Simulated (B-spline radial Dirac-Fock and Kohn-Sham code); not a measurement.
## Scattering functions of Pa⁵⁸⁺

System: the Pa⁵⁸⁺ ion, [Ar] 3d10 4s2 4p3.

Model: Dirac-Fock densities. Program: a B-spline atomic structure program. f₀ is the Fourier transform of the spherical electron density, S the Waller-Hartree incoherent function, and s = sin θ/λ.

```
s (Å⁻¹)      f₀       S
      0  33.000   0.000
   0.06  32.975   0.027
   0.08  32.955   0.047
   0.09  32.943   0.060
   0.12  32.898   0.106
   0.14  32.862   0.144
   0.18  32.772   0.237
   0.22  32.661   0.352
   0.27  32.492   0.526
   0.34  32.201   0.821
   0.41  31.851   1.172
   0.51  31.254   1.755
   0.63  30.406   2.555
   0.78  29.182   3.658
   0.96  27.543   5.048
   1.18  25.412   6.734
   1.46  22.703   8.745
    1.8  19.669  10.932
   2.22  16.487  13.287
   2.74  13.342  15.776
   3.39  10.323  18.398
   4.18   7.737  21.056
   5.16   5.901  23.676
```

f₀ starts at the number of electrons, 33, and has fallen to half at s ≈ 2.22 Å⁻¹. The sum of ⟨r²⟩ over the electrons is 0.9599 bohr².

Values without a named source are computed, but for edge energies of neutral atoms, which are taken from tables.
